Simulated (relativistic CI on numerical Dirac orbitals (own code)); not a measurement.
Calculated at this level of theory: Dirac-Coulomb-Breit CI, orbitals from a KLI potential per configuration, model QED (radiative potential, 1s self-energy scaled to tabulated hydrogen-like ionisation energies), unscaled Slater integrals (own radial code, finite nucleus).

Configurations in the expansion (outside the closed core 1s2): 2s²2p⁶, 2s²2p⁵3s, 2s²2p⁵3p, 2s²2p⁵3d, 2s2p⁶3s, 2s2p⁶3p, 2s2p⁶3d, 2s²2p⁵4s, 2s²2p⁵4p, 2s²2p⁵4d, 2s²2p⁵4f, 2s²2p⁴3s², 2s²2p⁴3s3p, 2s²2p⁵5s, 2s²2p⁴3s3d, 2s²2p⁵5p, 2s²2p⁴3p², 2s²2p⁵5d, 2s²2p⁵5f, 2s²2p⁵5g, 2s²2p⁴3p3d, 2s2p⁶4s, 2s2p⁵3s², 2s2p⁶4p, 2s²2p⁴3d², 2s2p⁶4d, 2s2p⁶4f, 2s2p⁵3s3p, 2s2p⁵3s3d, 2s2p⁵3p², 2s2p⁵3p3d, 2s2p⁶5s, 2s2p⁶5p, 2s2p⁶5d, 2s2p⁶5f, 2s2p⁶5g. Levels of other configurations are missing.

At this charge energies of transitions that change n are usually good to better than 1 %, and those within a shell (Δn = 0) to a few per cent.

Outline of the computed level scheme of Cm LXXXVII. Lowest level of each configuration: 2s²2p⁶ ¹S0 at 0.0 eV; 2s²2p⁵3s ³P°2 at 13936.3 eV; 2s²2p⁵3p ³D2 at 14167.6 eV; 2s²2p⁵3d ³P°0 at 15746.0 eV; 2s2p⁶3s ³S1 at 19517.0 eV; 2s2p⁶3p ³P°1 at 19750.1 eV; 2s²2p⁵4s ³P°2 at 20287.1 eV; 2s²2p⁵4p ³D2 at 20381.6 eV; 2s²2p⁵4d ³P°0 at 21022.1 eV.

Some strong electric-dipole decays among the lowest 45 levels: 2s²2p⁵3d ¹P°1 → 2s²2p⁶ ¹S0 (8.3e+15 s⁻¹); 2s²2p⁵3d ³D°1 → 2s²2p⁶ ¹S0 (5.2e+15 s⁻¹); 2s2p⁶3p ³P°1 → 2s²2p⁶ ¹S0 (1.6e+15 s⁻¹); 2s2p⁶3p ¹P°1 → 2s²2p⁶ ¹S0 (1.3e+15 s⁻¹); 2s²2p⁵3s ¹P°1 → 2s²2p⁶ ¹S0 (6.0e+14 s⁻¹); 2s²2p⁵3d ³P°1 → 2s²2p⁶ ¹S0 (5.3e+14 s⁻¹); 2s2p⁶3p ³P°0 → 2s²2p⁵3p ³P1 (3.1e+14 s⁻¹); 2s2p⁶3s ¹S0 → 2s²2p⁵3s ¹P°1 (3.0e+14 s⁻¹).

LS names give the leading component of a level, which can be under half, so a name can repeat, a term be missing and a line seem to break the LS rules.

Time and hardware: the run behind this needed 2.2 s of wall time on one thread (processor not recorded).
